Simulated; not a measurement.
Relaxations of different proposals for one formula. F5OSi2, drawn as F[Si](F)O[Si](F)(F)F. Multiplicity 2 throughout.

Atoms are numbered as in this geometry, which each start damages in one way:

```xyz
8

F      2.2421    -1.0947     0.6078
Si     1.7365    -0.2934    -0.6758
F      2.3014     1.1692    -0.3870
O      0.1277    -0.2614    -0.6596
Si    -1.2378     0.0482     0.0975
F     -1.0854     1.0694     1.2828
F     -1.8358    -1.2846     0.6808
F     -2.2486     0.6473    -0.9464
```
Charge 0, spin multiplicity 2.

The numbers are results of PBE0/def2-TZVP, unrestricted, not measurements.

```csv
,start,first stationary point,final structure,point group,ΔE (kcal/mol)
A,positions of Si2 and F8 exchanged,very flat minimum,complex of F4Si + FOSi (closest contact O···F 2.9 Å),Cs,63.2
B,"every atom displaced at random, sigma 0.10 A",very flat minimum,same bonds,C1,0.0
C,all coordinates scaled by 0.88,very flat minimum,same bonds,C1,0.0
D,bond Si5-F8 stretched by 1.4 A,very flat minimum,same bonds,C1,0.0
E,"every atom displaced at random, sigma 0.20 A",very flat minimum,same bonds,C1,0.0
F,all coordinates scaled by 1.25,very flat minimum,same bonds,C1,0.0
```

ΔE is the electronic energy of the final structure above the lowest one found. Bonds are judged by distance (1.2 times the sum of covalent radii, 1.32 for bridging hydrogen, 1.5 where pieces are held stiffly; atoms across a flat four-ring of two O, N, S or halogen bridges, and doubly bridged s-block atoms, are not joined). A few starts can't show that the lowest structure is among them.
A: Which piece holds the spin is not read from the run.
A: Distances between the pieces and their soft modes are only loosely converged.
